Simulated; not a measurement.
Reactions of BH₇O₂Si₂ (`O[SiH2]BO[SiH3]`).

Program: an electronic-structure code. Geometries: PBE0-D4/def2-TZVP. ΔE: electronic, gas phase. CBS: MP2 limit from def2 TZ/QZ plus the TZ coupled-cluster correction, frozen cores. This one scheme is used for every species, atoms too. DFT in def2-TZVPP. B3LYP here is the variant with VWN-RPA as its local correlation; programs differ in this. Open shells (•) are unrestricted, without spin–orbit coupling. Spin–orbit coupling would lower the free atoms: a little for B, O, Si. For Ge outer-core shells are correlated without core-valence functions, so the limit isn't a true one: a few kJ/mol of doubt a bond, and 10 to 20 or more in all where bonds break to atoms. Scalar relativity is left out up to krypton. Each species was taken in one conformer, which may not be the lowest. Close contacts that the SMILES don't draw, and that count in the energies: H···B 1.34 Å in `BB[SiH2]O`.

```tsv
reaction	CCSD(T)/CBS(def2) (kJ/mol)
`O[SiH2]BO[SiH3]` + NH₃ → `NB[SiH2]O` + `O[SiH3]`	?
`O[SiH2]BO[SiH3]` + `CC` → `O[SiH3]` + `CCBO[SiH3]`	-32
`O[SiH2]BO[SiH3]` + `C[SiH](N)Cl` → `[SiH3]OBCl` + `C[SiH](N)[SiH2]O`	?
`O[SiH2]BO[SiH3]` + `CN[SiH3]` → `CN([SiH3])[SiH2]O` + `BO[SiH3]`	-108
`O[SiH2]BO[SiH3]` + `O[SiH2]C#C[SiH3]` → `O[SiH2]C#C[SiH2]O` + `[SiH3]BO[SiH3]`	-15
`O[SiH2]BO[SiH3]` + `OCF` → `FCOBO[SiH3]` + `O[SiH3]`	-167
`O[SiH2]BO[SiH3]` + `[OH][GeH2][OH]` → `O[SiH2][O][GeH2][OH]` + `BO[SiH3]`	-163
`O[SiH2]BO[SiH3]` + `B[SiH2]C` → `BB[SiH2]O` + `C[SiH2]O[SiH3]`	?
`O[SiH2]BO[SiH3]` → B• + 7 H• + 2 O• + 2 Si•	4217
`O[SiH2]BO[SiH3]` + `[CH3][AlH][OH]` → `BO[SiH3]` + `[CH3][Al]([OH])[SiH2]O`	-20
```

Question: Fill in the missing values. (Estimate.)

Answer: the program gave: `O[SiH2]BO[SiH3]` + NH₃ → `NB[SiH2]O` + `O[SiH3]`: -10.1 kJ/mol; `O[SiH2]BO[SiH3]` + `C[SiH](N)Cl` → `[SiH3]OBCl` + `C[SiH](N)[SiH2]O`: +0.2 kJ/mol; `O[SiH2]BO[SiH3]` + `B[SiH2]C` → `BB[SiH2]O` + `C[SiH2]O[SiH3]`: -37.5 kJ/mol.

Largest T1 diagnostic: 0.014, for `[SiH3]BO[SiH3]`.

Wall-clock times of runs on species here (4 to 14 atoms): PBE0-D4/def2-TZVPP single point (24 runs), 0.46 to 10 s each on 2 to 4 threads, plus one NVIDIA H100 GPU for one of the runs; PBE0-D4/def2-TZVP vibrational analysis (20 runs), 7.5 s to 6.1 min each on 2 to 4 threads, plus one NVIDIA H100 GPU for one of the runs. They ran on various AMD EPYC, Arm Neoverse and Intel Xeon processors (where recorded). Some hosts and some GPUs were shared, so the times are rough. The program was a development build.
